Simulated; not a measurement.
`[CH3][SnH]([F])[Br]` + `N[SiH2]CF` → `[CH3][SnH2][F]` + `N[SiH](Br)CF`  (redistribution)

Computed with an electronic-structure code on PBE0-D4/def2-TZVP structures; ΔE is electronic, products minus reactants. CCSD(T)/CBS is the MP2 limit (def2-TZVPP, def2-QZVPP) plus CCSD(T) − MP2 in def2-TZVPP, frozen cores. Functionals use def2-TZVPP. def2 core potentials past Kr. For Br, Sn outer-core shells are correlated without core-valence functions, which leaves a few kJ/mol of doubt a bond. Scalar relativity is left out up to krypton. Each species was taken in one conformer, which may not be the lowest.

```csv
level,ΔE (kJ/mol)
ωB97M-V,-0.1
r2SCAN,2.4
CCSD/def2-TZVPP,1.4
HF/def2-QZVPP,13.6
```

Problem. What does CCSD(T)/CBS give? (Estimate.)

Solution. The program gave: +6.1 kJ/mol. The listed levels differ from it by -6.2, -3.7, -4.7, 7.5 kJ/mol.

Largest T1 diagnostic among the species: 0.013.

The D4 term adds −3.1 kJ/mol with B3LYP and −1.6 kJ/mol with PBE0; it sums over pairs of atoms, weighted by their polarisabilities, and B3LYP, whose exchange is more repulsive, gets the larger term. In def2-TZVPP, CCSD(T) changes the Hartree–Fock value by −11.5 kJ/mol (the triples alone add −0.8 kJ/mol) and MP2 changes it by −11.9 kJ/mol.

B3LYP here is the variant with VWN-RPA as its local correlation; programs differ in this.

CCSD(T)/CBS has its own doubt, a few kJ/mol and more with outer-core shells, so smaller differences from it don't rank the levels.

Wall times of runs on species here (8 to 10 atoms): PBE0-D4/def2-TZVPP single point (4 runs), 2.5 to 3.2 s each; wB97M-V/def2-TZVPP single point (4 runs), 8 to 13 s each; PBE0-D4/def2-TZVP relaxation (4 runs), 16 to 37 s each; CCSD(T)/def2-TZVPP single point (4 runs), 64 s to 4 min each. They ran on 2 to 4 threads of Arm Neoverse V2 (where recorded). Some hosts were shared, so the times are rough. The program was a development build.
